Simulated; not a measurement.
Reaction (formal exchange of groups at the Si–C bond): `C[SiH2][SiH](C)F` + SiH₄ → `C[SiH2][SiH](F)[SiH3]` + CH₄

Computed with an electronic-structure code on PBE0-D4/def2-TZVP structures; ΔE is electronic, products minus reactants. CCSD(T)/CBS adds triple-zeta CCSD(T) − MP2 to the extrapolated MP2 energy (def2 sets, frozen cores). This one scheme is used for every species. DFT in def2-TZVPP. One conformer a species, not always the lowest.

`C[SiH2][SiH](C)F`:

Cartesian coordinates in Å:
```
C 0.725 1.627 -1.842
Si 0.714 0.950 -0.092
Si -0.744 -0.874 0.136
C -0.696 -1.651 1.827
F -0.330 -1.991 -0.953
H 1.035 0.855 -2.549
H -0.271 1.970 -2.130
H 1.415 2.469 -1.929
H 0.276 2.003 0.871
H 2.088 0.530 0.311
H -2.141 -0.470 -0.192
H -1.364 -2.514 1.877
H 0.313 -1.979 2.084
H -1.019 -0.926 2.580
```

SiH₄:

```xyz
5

Si    0.000    0.000    0.000
H    -1.468    0.190   -0.111
H     0.687    0.870   -0.987
H     0.338   -1.420   -0.272
H     0.444    0.360    1.370
```

`C[SiH2][SiH](F)[SiH3]`:

Z-matrix (Å, degrees):
```
C
Si 1 1.875
H 1 1.092 2 110.8
H 1 1.092 2 110.5 3 -119.8
H 1 1.092 2 110.7 3 120.2
Si 2 2.346 1 112.2 3 60.2
H 2 1.492 1 110.9 3 -58.7
H 2 1.490 1 110.6 3 -178.0
Si 6 2.345 2 112.6 1 175.9
F 6 1.617 2 109.3 1 54.3
H 6 1.492 2 109.8 1 -62.5
H 9 1.487 6 110.6 2 -58.5
H 9 1.488 6 111.6 2 180.0
H 9 1.489 6 108.0 2 60.3
```

CH₄:

Cartesian coordinates in Å:
```
C 0.000 0.000 0.000
H -0.626 -0.151 0.879
H -0.398 0.824 -0.592
H 0.007 -0.909 -0.601
H 1.017 0.235 0.314
```

```csv
level,ΔE (kJ/mol)
PBE0-D4,-6.5
SCS-MP2/def2-QZVPP,9.2
```

Problem. What does CCSD(T)/CBS give? (An estimate is asked.)

Solution. The program gave: +2.6 kJ/mol. The listed levels differ from it by -9.1, 6.6 kJ/mol.

Largest T1 diagnostic among the species: 0.012.

In def2-TZVPP, CCSD(T) changes the Hartree–Fock value by −7.9 kJ/mol (the triples alone add −1.5 kJ/mol) and MP2 changes it by −3.2 kJ/mol. From PBE to PBE0 (25 % exact exchange), in def2-TZVPP and without D4, ΔE moves by +4.4 kJ/mol.

CCSD(T)/CBS has its own doubt, a few kJ/mol and more with outer-core shells, so smaller differences from it don't rank the levels.

Wall-clock times of runs on species here (5 to 14 atoms): PBE0-D4/def2-TZVPP single point (4 runs), 0.25 to 1.9 s each on 2 to 4 threads, plus one NVIDIA H100 GPU for one of the runs; PBE0-D4/def2-TZVP relaxation (4 runs), 0.85 to 13 s each on 2 to 4 threads, plus one NVIDIA H100 GPU for one of the runs; CCSD(T)/def2-QZVPP single point (2 runs), 4.8 to 12 s each on 2 threads; PBE0-D4/def2-TZVP vibrational analysis (3 runs), 1.7 s to 1.8 min each on 2 to 4 threads. They ran on AMD EPYC 7R13 or AMD EPYC 9R45 (where recorded). Some hosts and some GPUs were shared, so the times are rough. The program was a development build.
